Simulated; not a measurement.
Species: Th. Configuration: [Rn] 6d2 7s2 (the NIST ground configuration). Calculated with a radial shooting solver on a logarithmic mesh with Libxc functionals: Dirac Kohn-Sham, PBE, spin-unpolarised, spherical densities, finite nucleus; open shells are shared between the two j in proportion to 2j + 1; Fermi nuclear charge, rms radius 5.7848 fm.

Unscreened Slater integrals over Kohn-Sham orbitals (eV). Large and small components are both included.

| integral | value |
|---|---|
| F0(6d5/2,6d5/2) | 7.6557 |
| F2(6d5/2,6d5/2) | 3.9331 |
| F4(6d5/2,6d5/2) | 2.5776 |
| F0(6d5/2,6d3/2) | 7.8631 |
| F2(6d5/2,6d3/2) | 4.0411 |
| G2(6d5/2,6d3/2) | 4.0323 |
| G4(6d5/2,6d3/2) | 2.6469 |
| F0(6d5/2,7s1/2) | 6.6083 |
| G2(6d5/2,7s1/2) | 2.6307 |
| F0(6d5/2,6p3/2) | 9.2077 |
| F2(6d5/2,6p3/2) | 4.1471 |
| G1(6d5/2,6p3/2) | 4.3869 |
| G3(6d5/2,6p3/2) | 2.7342 |
| F0(6d3/2,6d3/2) | 8.0893 |
| F2(6d3/2,6d3/2) | 4.1746 |
| F0(6d3/2,7s1/2) | 6.7249 |
| G2(6d3/2,7s1/2) | 2.4824 |
| F0(6d3/2,6p3/2) | 9.5889 |
| F2(6d3/2,6p3/2) | 4.4782 |
| G1(6d3/2,6p3/2) | 4.9612 |
| G3(6d3/2,6p3/2) | 3.0854 |
| F0(7s1/2,7s1/2) | 6.0266 |
| F0(7s1/2,6p3/2) | 7.3811 |
| G1(7s1/2,6p3/2) | 0.80695 |
| F0(6p3/2,6p3/2) | 12.588 |
| F2(6p3/2,6p3/2) | 6.8754 |

The run behind this took 0.18 s of wall time on one thread (processor not recorded).
